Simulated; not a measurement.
HAlCl, SMILES `[AlH-][Cl]` (charge -1, multiplicity 1).

Cartesian coordinates (Å):
SMILES: [Cl][AlH-]
```xyz
3

Al    -0.3418     0.8551     0.0000
Cl     1.6660    -0.3299     0.0000
H     -1.3243    -0.5252     0.0000
```
Charge -1, spin multiplicity 1.

Give the natural occupations of the active orbitals, the CASSCF energy and the corrected energy for the program with frozen-core SC-NEVPT2@CASSCF(2e,2o)/aug-cc-pVTZ // B3LYP-D3(BJ)/def2-TZVPD.


The natural occupations is 1.89, 0.11 and the CASSCF energy is -702.1065 Ha. The corrected energy comes out as -702.3688 Ha.
